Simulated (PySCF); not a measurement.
C6H4NO (charge +1).
Atom-mapped SMILES: `[N:1]#[C:2][c:3]1[cH:4][cH:5][o+:6][cH:7][cH:8]1` (hydrogens: H9 on C4; H10 on C5; H11 on C7; H12 on C8)
Bond orders are those of one Lewis drawing.

Method: PBE0/def2-SVP geometry optimisation, gas phase (PySCF 2.14.0); density fitting, grid level 1; the optimiser is geomeTRIC in internal coordinates, started from a GFN2-xTB structure.

Step 0: E = -9796.2690 eV
```
atom  x, y, z in Å  |  force x, y, z in eV/Å
N1      3.3937    0.4033   -0.0029    2.103   0.249  -0.001
C2      2.2587    0.2690   -0.0024   -1.876  -0.224   0.002
C3      0.8478    0.1010   -0.0020   -0.124  -0.016   0.001
C4     -0.0062    1.2168   -0.0146   -0.258  -0.494   0.004
C5     -1.3637    0.9873   -0.0136    0.435   0.625  -0.005
O6     -1.8656   -0.2222   -0.0029   -0.104  -0.005  -0.001
C7     -1.0937   -1.2800    0.0089    0.571  -0.509   0.006
C8      0.2798   -1.1841    0.0109   -0.361   0.419  -0.006
H9      0.3887    2.2218   -0.0246    0.052   0.447  -0.003
H10    -2.1070    1.7768   -0.0211   -0.317   0.126  -0.004
H11    -1.6309   -2.2220    0.0164   -0.277  -0.197   0.003
H12     0.8996   -2.0684    0.0219    0.156  -0.422   0.002
```

Q: Estimate the geometry and energy of step 1. (The exact step hangs on the optimiser's Hessian estimate; all steps are aligned on step 0, rigid shifts and turns removed.)

A: E = -9796.3094 eV, largest force 0.197 eV/Å
```
atom  x, y, z in Å  |  force x, y, z in eV/Å
N1      3.4137    0.4060   -0.0048   -0.038  -0.006   0.003
C2      2.2625    0.2692   -0.0020    0.103   0.013  -0.001
C3      0.8485    0.1010   -0.0010   -0.049  -0.007  -0.002
C4     -0.0035    1.2219   -0.0135    0.057   0.144  -0.002
C5     -1.3582    1.0051   -0.0144   -0.125  -0.148   0.004
O6     -1.8508   -0.2202   -0.0035    0.058   0.005  -0.001
C7     -1.0840   -1.2959    0.0092   -0.160   0.115   0.000
C8      0.2837   -1.1886    0.0110    0.089  -0.124   0.001
H9      0.3845    2.2441   -0.0228   -0.002  -0.063   0.001
H10    -2.1361    1.7730   -0.0233    0.041   0.013  -0.001
H11    -1.6600   -2.2250    0.0178    0.043  -0.003  -0.001
H12     0.9009   -2.0912    0.0212   -0.018   0.060   0.000
```

The energy changes by -0.0404 eV. The first-order estimate −F·Δx gives -0.0916 eV and the mean of the old and new forces, exact on a quadratic surface, -0.0409 eV. The step makes an angle of 64° with the force vector and moves no atom by more than 0.029 Å.

The cost below is that of the whole optimisation. On Arm Neoverse V1, one thread, shared host with 32 logical CPUs at a one-minute load of 20, this took 23 s of wall time and 0.59 GiB of memory at its peak.
